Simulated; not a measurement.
Input:
A basis named .json is the Basis Set Exchange file of that set.

Input:
```yaml
crystal:
  periodic: [false, false, false]
  atoms:
    - {symbol: Pb, position_ang: [0.02086656, 0.01693308, 1.04302313]}
    - {symbol: I, position_ang: [1.18065540, -2.06159459, -0.79755337]}
    - {symbol: I, position_ang: [-1.21293952, 2.03539625, -0.81618054]}
basis:
  gaussian:
    orbitals: def2-QZVPP.json
hamiltonian:
  xc: pbe
total_charge: -1
magnetization: {spin_polarized: true, initial_magnetization: 1}
correlation: {method: rpa, electrons: outside_noble_gas}
```

Q: Which total energy does the run end on?

A: -786.00570 Eh (RPA@PBE/def2-QZVPP). The basis has 246 functions.
